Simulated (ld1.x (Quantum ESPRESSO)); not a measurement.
## PBE TM dataset for rubidium, scalar-relativistic all-electron reference.

Rb, norm-conserving Troullier–Martins (Kleinman–Bylander form), made with ld1.x (Quantum ESPRESSO) 7.5 (PBE, scalar-relativistic). Core [Ar] 3d10, reference 4s2 4p6 5s1 5p0. Waves: 4p (bound): rc 2.75 bohr; 4d channel at -0.05 Ry: rc 2.25 bohr; 4s (bound): rc 1.45 bohr. Local part: the s channel. Core correction: Bessel-smoothed model core inside 1.05 bohr.

Occupied shells without a wave of their own: 5s. They enter only through the test configuration that unscreens the potential, and ld1.x also counts them in the model core charge.

Results:

```
Cutoffs needed      : 55 Ry and 100 Ry (the cutoffs (Ry, on a coarse ladder) from which the occupation-weighted sum of valence levels, in a spherical-Bessel basis at the reference potential, stays within 10 and 1 mRy of its value at 400 Ry)
Ghost test          : ghost state, extra bound levels that the all-electron valence spectrum of the same l lacks: p at -21.2 eV; a true bound ghost makes a file unfit for plane-wave use (spherical-Bessel basis up to 400 Ry, 20 bohr box)
Configuration tests : 2 of 5 tests not solved or not reliable; not counted: 4s2 4p6 5s0 5p1 (solver errors, printed error -1.5 eV); 4s1 4p6 5s1 5p0 (solver errors, printed error -404 eV)
```

Note: ghost state, extra bound levels that the all-electron valence spectrum of the same l lacks: p at -21.2 eV. A true bound ghost makes a file unfit for plane-wave use. ld1.x takes every shell without a wave as core, so the model core holds the 5s electrons as well and exchange and correlation see them twice. This cancels in the reference configuration, but the file is broken for other ones, and its errors say nothing about a proper core correction.

Generation and tests took about 1.9 s on one core of a shared server CPU.
